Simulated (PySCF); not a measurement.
These are PBE0-D4/def2-TZVP in PySCF values and carry that method's errors. All species are isolated molecules in the gas phase. One relaxed conformer stands for a flexible species; it need not be the lowest. 

Reference species (SMILES): `C(C[SiH2]Cl)#N` (neutral, multiplicity 1).

```json
{
 "LUMO": "-0.33 eV",
 "HOMO–LUMO gap": "8.71 eV"
}
```

Changed species: `[SiH2](C#N)Cl` (X = cyano; the reference has X = cyanomethyl).

Q: What does the change do to the LUMO and HOMO–LUMO gap?

A: the LUMO drops by 1.05 eV, to -1.38 eV; the HOMO–LUMO gap falls by 0.43 eV, to 8.28 eV.
